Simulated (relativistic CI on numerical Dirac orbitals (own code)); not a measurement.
# Line list: Electric-dipole lines, Cf³⁺

Method of calculation: Dirac-Coulomb-Breit CI, orbitals from a KLI potential per configuration, QED by a radiative potential, valence Slater integrals scaled by 0.85, P86 correlation estimate, and configurations built on the next ion tied to the tabulated ionisation energy (semi-empirical) (own radial code, finite nucleus).

Configuration list (outside the closed core [Xe] 4f14 5d10 6s2): 5f⁹6p⁶, 5f⁸6p⁶6d, 5f⁸6p⁶7s, 5f⁸6p⁶7p, 5f⁸6p⁶8s, 5f¹¹6p⁴, 5f¹⁰6p⁵, 5f⁷6p⁶7s². Levels of other configurations are missing.

```
λ vac (nm)               Lower                  Upper   A (s⁻¹)        gf  Branching (%)
    117.28  5f⁹6p⁶ ⁶H°15/2 [1]  5f⁸6p⁶6d ⁴K17/2 [286]  5.65e+07  2.10e-01           98.9
    117.41  5f⁹6p⁶ ⁶H°15/2 [1]  5f⁸6p⁶6d ⁴I13/2 [283]  1.38e+07  4.00e-02           63.3
    119.92  5f⁹6p⁶ ⁶H°15/2 [1]  5f⁸6p⁶6d ⁶L17/2 [266]  9.79e+06  3.80e-02           98.0
    120.59  5f⁹6p⁶ ⁶H°15/2 [1]  5f⁸6p⁶6d ⁶K17/2 [261]  1.41e+07  5.53e-02           92.1
    121.07  5f⁹6p⁶ ⁶H°15/2 [1]  5f⁸6p⁶6d ⁶M13/2 [257]  1.67e+07  5.15e-02           93.4
    129.02  5f⁹6p⁶ ⁶H°15/2 [1]  5f⁸6p⁶6d ⁶H13/2 [212]  4.79e+07  1.67e-01           87.0
    132.14  5f⁹6p⁶ ⁶H°15/2 [1]  5f⁸6p⁶6d ⁶H13/2 [200]  2.10e+07  7.70e-02           65.7
    133.40  5f⁹6p⁶ ⁶H°13/2 [4]  5f⁸6p⁶6d ⁴I11/2 [259]  1.33e+07  4.26e-02           88.7
    134.55  5f⁹6p⁶ ⁶H°15/2 [1]  5f⁸6p⁶6d ⁸H15/2 [194]  1.84e+07  8.00e-02           90.7
    135.18  5f⁹6p⁶ ⁶F°11/2 [3]   5f⁸6p⁶6d ⁶D9/2 [242]  3.20e+07  8.77e-02           75.9
    140.72  5f⁹6p⁶ ⁶H°15/2 [1]  5f⁸6p⁶6d ⁸G13/2 [178]  2.83e+07  1.18e-01           73.9
    143.58   5f⁹6p⁶ ⁴F°9/2 [2]   5f⁸6p⁶6d ⁶P7/2 [203]  1.62e+07  4.00e-02           49.4
    143.69  5f⁹6p⁶ ⁶F°11/2 [3]   5f⁸6p⁶6d ⁶G9/2 [207]  2.01e+07  6.23e-02           41.1
    144.01  5f⁹6p⁶ ⁶H°11/2 [5]   5f⁸6p⁶6d ⁶G9/2 [244]  2.54e+07  7.90e-02           74.2
    147.31  5f⁹6p⁶ ⁶H°15/2 [1]  5f⁸6p⁶6d ⁶H15/2 [162]  1.17e+07  6.11e-02           95.0
    147.44  5f⁹6p⁶ ⁶H°13/2 [4]  5f⁸6p⁶6d ⁶G11/2 [201]  2.15e+07  8.43e-02           61.9
    149.93   5f⁹6p⁶ ⁴F°9/2 [2]   5f⁸6p⁶6d ⁶F9/2 [189]  2.62e+07  8.84e-02           57.2
    150.30   5f⁹6p⁶ ⁶H°9/2 [7]   5f⁸6p⁶6d ⁶F7/2 [223]  1.92e+07  5.19e-02           55.9
    158.14  5f⁹6p⁶ ⁶F°11/2 [3]  5f⁸6p⁶6d ⁶F11/2 [175]  2.69e+07  1.21e-01           77.8
    158.43  5f⁹6p⁶ ⁶H°13/2 [4]  5f⁸6p⁶6d ⁸G13/2 [178]  8.94e+06  4.71e-02           23.3
```

Terms are leading LS components. Brackets give the number of a level in order of energy, since labels repeat. The list gives strong lines, with weight on those to low levels, without configurations that were not tied to measured data, without lines whose two gauges differ by over a factor of 2.5, among the lowest 300 of 7297 levels, so that lines to higher ones, which can be the strongest, are missing, and without lines across small gaps between configurations, and without 37 lines that miss the measured interval by over 3.5 %, start from a term whose rates miss tabulated ones by over 60 %, have gauges far apart or, lacking measured levels, span too small a gap for the errors found; lines with a level outside our table were not tested and can miss by more. Levels whose partners in the same complex of configurations lie outside the list can be far off, and so can their lines. Rates are taken at the computed energies, electric ones in the length gauge.

Configurations that consist of the next ion and one excited electron were tied to the tabulated ionisation energy; Rydberg ones are usually within 1,000 to 3,000 cm⁻¹ and the lowest ones within about 6,000 (9,000 in d shells), while levels on excited terms of the next ion carry the error of that term, and the other configurations can be misplaced by 10,000 cm⁻¹ or more. Rates follow the energies as ν³ (E1, M1) or ν⁵ (E2), so rates, branching and lifetimes can be off by large factors. The fine structure of a lone outer electron comes out too small, for d and f at times inverted, and misplaced configurations move strength between like terms.

LS names give the leading component of a level, which can be under half, so a name can repeat, a term be missing and a line seem to break the LS rules.

Time and hardware: the run behind this took 13 s on one thread (processor not recorded).
